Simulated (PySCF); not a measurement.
**A survey of ²⁹Si NMR shifts**

How the numbers were obtained: GFN2-xTB structure, shielding tensors at PBE0/pcSseg-1 (GIAO), in PySCF 2.14 (non-relativistic, gas phase, a single conformation, averaged over atoms made equivalent by symmetry, fast rotation or ring inversion).

Shieldings were converted by a linear fit to measured shifts: ²⁹Si: δ = 279.94 − 0.822σ (rms 8.9 ppm, 72 shifts, 25.8 ppm with the 6 outliers that the fit left out vs TMS, solution or neat liquid). Occasional misses reach two or three times the rms, and more in compound classes unlike the fitted ones.

(1) Give the ²⁹Si shifts of `O=C(O)C#CCN[SiH3]`, `C=C(OC)[SiH2]/N=C/C=O`, `CC#C[SiH2]CC(F)=C(F)F`, `CO[C@]([SiH3])(C#N)C=O`, `C/C=C(\C#N)O[SiH2]OC`.

(2) Match the shifts -30.6, -47.8, -66.3, -79.1, -127.7 ppm to `C#C[C@H](C)NC(=O)[SiH2]O`, `C#C[C@@H]1C[SiH2][C@H](F)C1(F)F`, `CNC(=O)C(=O)/C=C/[SiH3]`, `[H]/N=C\C[C@@H]1C[SiH2]1`, `CC(=O)/C=C/[Si@@H](C#N)C=O`.

Results:

(1) 
```json
{"compound": "O=C(O)C#CCN[SiH3]", "environment": "silicon bonded to N, 3 H", "δ (ppm)": "-52.2"}
{"compound": "C=C(OC)[SiH2]/N=C/C=O", "environment": "silicon bonded to C, N, 2 H", "δ (ppm)": "-41.2"}
{"compound": "CC#C[SiH2]CC(F)=C(F)F", "environment": "silicon bonded to 2 C, 2 H", "δ (ppm)": "-63.7"}
{"compound": "CO[C@]([SiH3])(C#N)C=O", "environment": "silicon bonded to C, 3 H", "δ (ppm)": "-44.0"}
{"compound": "C/C=C(\\C#N)O[SiH2]OC", "environment": "silicon bonded to 2 O, 2 H", "δ (ppm)": "-34.8"}
```

(2) -30.6: C#C[C@@H]1C[SiH2][C@H](F)C1(F)F (silicon bonded to 2 C, 2 H, in a 5-membered ring); -47.8: C#C[C@H](C)NC(=O)[SiH2]O (silicon bonded to C, O, 2 H); -66.3: CNC(=O)C(=O)/C=C/[SiH3] (silicon bonded to C, 3 H); -79.1: CC(=O)/C=C/[Si@@H](C#N)C=O (silicon bonded to 3 C, H); -127.7: [H]/N=C\C[C@@H]1C[SiH2]1 (silicon bonded to 2 C, 2 H, in a 3-membered ring).

Run times: 10 timed runs behind this (PBE0/pcSseg-1 NMR shielding; inputs of 15 to 18 atoms) took 19 s to 2.3 min of wall time each (median 51 s), on one thread of various Arm Neoverse and Intel Xeon processors. The hosts were shared with other jobs, which can slow a run.
